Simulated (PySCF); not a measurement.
CH4BClF2O, neutral, multiplicity 1. Atoms are numbered in the order given.

```xyz
10

B      0.3401     0.0781     0.4825
F     -0.0881     1.2977     0.8946
F      1.6112    -0.2321     0.8260
Cl    -0.8950    -1.2542     0.6317
C     -0.5496     0.8931    -1.9229
O      0.5233     0.2743    -1.1854
H     -0.7023     1.9280    -1.5871
H     -1.4399     0.2927    -1.7042
H     -0.3156     0.8475    -2.9946
H      1.3747     0.7188    -1.3311
```

Coordinates come from a B3LYP-D3(BJ)/def2-SVP optimisation.

All values below come from PBE/pcSseg-1 run with PySCF.

GIAO shieldings, no solvent; atoms listed in one row are averaged. δ = σ(ref) − σ: ¹¹B against BF3 (σ = 83.9 ppm); ¹⁹F against CFCl3 (σ = 133.6 ppm); ³⁵Cl against HCl (σ = 936.5 ppm); ¹³C against TMS (σ = 182.0 ppm); ¹⁷O against H2O (σ = 334.3 ppm); ¹H against TMS (σ = 31.49 ppm), references at their B3LYP-D3(BJ)/def2-TZVP geometries, non-relativistic (without spin–orbit terms, shifts of atoms bonded to Cl or Br come out too high).

Computed chemical shifts:
| nucleus | atoms | count | δ (ppm) |
|---|---|---|---|
| ¹¹B | B1 | 1 | -4.8 |
| ¹⁹F | F3 | 1 | -155.6 |
| ¹⁹F | F2 | 1 | -159.8 |
| ³⁵Cl | Cl4 | 1 | 23.3 |
| ¹³C | C5 | 1 | 57.1 |
| ¹⁷O | O6 | 1 | 79.5 |
| ¹H | H7, H8, H9 | 3 | 4.11 |
| ¹H | H10 | 1 | 2.41 |
